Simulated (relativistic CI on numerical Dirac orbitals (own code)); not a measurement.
# Th⁸⁷⁺: sensitivity of the levels to the model

Base calculation: Dirac-Coulomb-Breit CI, KLI orbitals optimised for each configuration, model QED, unscaled Slater integrals.

CI space (outside the closed core 1s2): 2s, 2p, 3s, 3p, 3d, 4s, 4p, 4d, 4f, 5s, 5p, 5d, 5f, 5g. Levels of other configurations are missing.

The lowest level and the first level of each name with at least 55 % of one term (blank where a level has no safe partner in the second run):

| Level | Base (eV) | Shift (eV) |
| --- | --- | --- |
| 2s ²S1/2 | 0.0 | 0.0 |
| 2p ²P°1/2 | 273.9 | -0.3 |
| 2p ²P°3/2 | 4031.3 | -0.3 |
| 3s ²S1/2 | 17781.6 | +0.8 |
| 3p ²P°1/2 | 17852.9 | +0.8 |
| 3p ²P°3/2 | 18976.1 | +0.8 |
| 3d ²D3/2 | 18987.3 | +1.0 |
| 3d ²D5/2 | 19276.7 | +1.0 |
| 4s ²S1/2 | 23809.2 | +1.4 |
| 4p ²P°1/2 | 23837.4 | +1.4 |
| 4p ²P°3/2 | 24306.1 | +1.4 |
| 4d ²D3/2 | 24311.0 | +1.4 |
| 4f ²F°5/2 | 24434.1 | +1.5 |
| 4d ²D5/2 | 24434.2 | +1.4 |

At this charge energies of transitions that change n are usually good to better than 1 %, and those within a shell (Δn = 0) to a few per cent.

**Question.** One thing was changed in a second run, which moved the levels as shown. Which?
A. non-relativistic limit
B. P86 correlation estimate
C. Breit term removed
D. QED terms removed
E. configuration mixing switched off

**Answer.** B. P86 correlation estimate. A correlation estimate moves all levels of a configuration together before mixing; mixed levels move by a weighted share.

Timing: two timed runs behind this needed 0.39 s of wall time each, on one thread (processor not recorded).
